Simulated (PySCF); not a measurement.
C4H9ClSi, SMILES [C@@H]1(C[C@H]1C[SiH3])Cl.

Geometry optimised at B3LYP-D3(BJ)/def2-SVP. The structure was generated by enumeration; whether it is a known compound was not checked. The values are those of a single conformer.

Two levels are set side by side: TDA-PBE/def2-SVPD (PySCF) and TDA-CAM-B3LYP/def2-SVPD (PySCF). Vertical, same geometry. The lowest singlet is HOMO→LUMO 90 % with PBE and HOMO→LUMO+1 34 %, HOMO→LUMO 27 %, HOMO→LUMO+2 13 %, HOMO→LUMO+3 6 % with the other functional; states are paired by order. Differences are taken from unrounded values.

```tsv
quantity	TDA-PBE
lowest singlet excitation (eV)	6.08
lowest triplet excitation (TDA) (eV)	5.62
```

Problem. These are the TDA-PBE values. What does TDA-CAM-B3LYP give? (An estimate is asked for; the answer gives what the named calculation found.)

Solution. 
```
quantity                              TDA-CAM-B3LYP  TDA-PBE minus TDA-CAM-B3LYP
------------------------------------  -------------  ---------------------------
lowest singlet excitation (eV)                 6.87                        -0.79
lowest triplet excitation (TDA) (eV)           6.19                        -0.57
```

Functionals without exact exchange tend to place singlet excitations lower, as here. Differences between two approximate levels are no errors against the true value.

Rough cost on one machine, each run with all the roots and properties that it gave: TDA-CAM-B3LYP against TDA-PBE about 6 times.
